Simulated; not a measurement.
The numbers below are computed, except where a source is named.
All-electron atom: neutral aluminium in [Ne] 3s2 3p1. Code: a radial shooting solver on a logarithmic mesh with Libxc functionals. Model: non-relativistic Kohn-Sham, B86b exchange with PBE correlation, spin-polarised, spherical densities, point nucleus; open shells are filled with parallel spins first.

Local quantities along the radius. ELF = 1/(1 + alpha^2) is the electron localisation function; alpha = (tau - tau_W)/tau_unif compares the Pauli kinetic energy density with that of the uniform gas (summed over spins).

r (bohr),ELF,alpha
0.005684,1.000,0.008153
0.007343,1.000,0.008641
0.009485,1.000,0.009317
0.01225,1.000,0.01027
0.01583,1.000,0.01166
0.02044,1.000,0.01374
0.02641,1.000,0.01700
0.03411,1.000,0.02241
0.04407,0.999,0.03207
0.05692,0.997,0.05099
0.07353,0.992,0.09243
0.09498,0.963,0.1954
0.1227,0.815,0.4772
0.1585,0.416,1.184
0.2047,0.200,2.003
0.2624,0.290,1.565
0.3389,0.617,0.7880
0.4378,0.819,0.4706
0.5655,0.867,0.3913
0.7305,0.827,0.4571
0.9436,0.563,0.8803
1.219,0.116,2.756
1.575,0.112,2.813
2.034,0.692,0.6667
2.627,0.894,0.3439
3.394,0.818,0.4715
4.384,0.553,0.8996
5.663,0.203,1.983
7.315,0.042,4.795
9.449,0.005,14.22
12.21,0.000,62.69

On this mesh the ELF has minima near r = 0.20, 1.4 bohr, which separate the shells, and maxima near 0.57 (0.87), 2.6 (0.89).

Timing: the calculation behind this took 0.16 s of wall time on one thread (processor not recorded).
